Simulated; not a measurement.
Geometry optimisation, RKS B3LYP-D4/6-31G.

Input file:

```yaml
crystal:
  periodic: [false, false, false]
  atoms:
    - { symbol: C, position_ang: [-0.5316, -2.7008, -0.1907] }
    - { symbol: C, position_ang: [-0.0775, -1.4486, -0.0067] }
    - { symbol: O, position_ang: [-0.9302, -0.3226, -0.1236] }
    - { symbol: B, position_ang: [-0.3427, 1.0841, 0.0903] }
    - { symbol: C, position_ang: [1.1041, 1.3897, 0.432] }
    - { symbol: S, position_ang: [-1.6433, 2.5067, -0.0827] }
    - { symbol: H, position_ang: [-1.6013, -2.7784, -0.4393] }
    - { symbol: H, position_ang: [0.0913, -3.5132, -0.1303] }
    - { symbol: H, position_ang: [0.9822, -1.3308, 0.276] }
    - { symbol: H, position_ang: [1.7635, 1.0256, -0.3377] }
    - { symbol: H, position_ang: [1.2323, 2.4929, 0.5761] }
    - { symbol: H, position_ang: [1.3925, 0.9118, 1.4227] }
    - { symbol: H, position_ang: [-1.4188, 2.6489, -1.4713] }
basis:
  gaussian: { orbitals: "6-31G" }
hamiltonian:
  xc: b3lyp
  dispersion: d4
relax:
  f_tol: 0.015
  max_steps: 40
output:
  orbitals: {}
```

Launched with:

```bash
$ dft run input.yaml --threads 1 --pin off --max-ram 2048MiB --backend cpu --events-out ev --progress --plain --runs-dir out
```

Problem. Where does it end, and by what steps?

Solution. It converged. The force dipped under the threshold on the way, but the program's further checks kept it going. Limits of this set-up: no polarisation functions. After 18 steps the energy has fallen by 1.150 eV; H13 moved furthest, 1.34 Å.

| step | energy less start (eV) | largest force component (eV/Å) | accepted |
| --- | --- | --- | --- |
| 0 | 0.0000 | 3.197 | yes |
| 1 | -0.4859 | 1.859 | yes |
| 2 | -0.6023 | 0.743 | yes |
| 3 | -0.6786 | 0.402 | yes |
| 4 | -0.7587 | 0.682 | yes |
| 5 | -0.8597 | 1.005 | yes |
| 6 | -0.9834 | 0.594 | yes |
| 7 | -1.0620 | 0.598 | yes |
| 8 | -1.0991 | 0.796 | yes |
| 9 | -1.1367 | 0.348 | yes |
| 10 | -1.0649 | 0.887 | no |
| 11 | -1.1478 | 0.097 | yes |
| 12 | -1.1492 | 0.043 | yes |
| 13 | -1.1497 | 0.014 | yes |
| 14 | -1.1500 | 0.037 | yes |
| 15 | -1.1501 | 0.021 | yes |
| 16 | -1.1501 | 0.021 | yes |
| 17 | -1.1501 | 0.042 | no |
| 18 | -1.1502 | 0.005 | yes |

```xyz
13
Properties=species:S:1:pos:R:3
C -0.642 -2.518 -0.293
C -0.041 -1.359 -0.038
O -0.688 -0.146 -0.303
B -0.179 1.120 -0.068
C 1.234 1.406 0.550
S -1.285 2.533 -0.533
H -1.642 -2.554 -0.709
H -0.138 -3.454 -0.087
H 0.958 -1.271 0.378
H 2.033 0.981 -0.074
H 1.431 2.476 0.655
H 1.332 0.950 1.545
H -2.351 1.803 -1.007
```

Whether the end is a true minimum wasn't checked by a vibrational analysis.

Run time: 100 s on 1 CPU thread of a shared host.
